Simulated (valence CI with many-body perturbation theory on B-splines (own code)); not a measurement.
# Cn CVII in brief

Method: relativistic CI+MBPT: four valence electrons over a frozen Dirac-Fock core [He], radial functions for each j: 11 s, 11 p, 10 d, 8 f, 5 g, 2 h, with the one-electron correlation potential Σ1, the two-electron term Σ2, the three-electron term Σ3, Breit, model QED; selected CI, second order for the rest, scaled by the run's own slope (own B-spline code, finite nucleus).

No measured spectrum was set against this ion. As an estimate, large intervals hold to a few tenths of a per cent, small ones and those within an open d or f shell to about a per cent. Among the levels kept, up to 1900 cm⁻¹ of a level comes from second order outside the variational space, and about a tenth of that is noise between levels of different J, which matters for small intervals. The start configuration was taken from a lighter ion of the sequence.

Levels are named by their leading jj configuration (3d3/2^4 stands for four electrons in 3d with j = 3/2), which in mixed levels can hold well under half, so a name can repeat and another be missing.

Rates and lifetimes use the calculated energies. Strong lines usually hold to 10 to 20 %, long lifetimes can be off by a factor of two.

Question: What is the ground level?

Answer: (2s^2 2p1/2^2) J=0, composition 67 % 2s²2p² ³P + 33 % 2s²2p² ¹S.

Question: Name the longest-lived excited levels whose lifetime is computed, and their main decay.

Answer: (2s 2p1/2^2 2p3/2) J=2 at 11764 eV lives 7.89 ps, mostly by M2 to (2s^2 2p1/2^2) J=0; (2s^2 2p1/2 2p3/2) J=2 at 11230 eV lives 3.85 ps, mostly by E2 to (2s^2 2p1/2^2) J=0.

Question: How well does LS coupling describe the low levels?

Answer: Among the lowest 20 levels the leading LS term, summed over configurations, holds 68 % on average. For single configurations the figures are 68 % in LS and 100 % in jj coupling. Terms mix most in the J = 1 level at 11930 eV, where the leading one holds 33 %.

Question: Among levels below 44060 eV, which E1 lines absorb most strongly from the ground level?

Answer: to (2s^2 2p1/2 3d3/2) J=1 at 0.03630 nm, f = 0.750; to (2s 2p1/2^2 2p3/2) J=1 at 0.1039 nm, f = 0.608; to (2s 2p1/2^2 3p1/2) J=1 at 0.03974 nm, f = 0.278.

Question: Where does the other parity begin?

Answer: At (2s 2p1/2^2 2p3/2) J=2, 11764 eV.

Question: What is the ionisation energy?

Answer: 52472 eV.

Cost: the run behind this took 3.1 min on one thread of Arm Neoverse N1. The host was shared with other jobs.
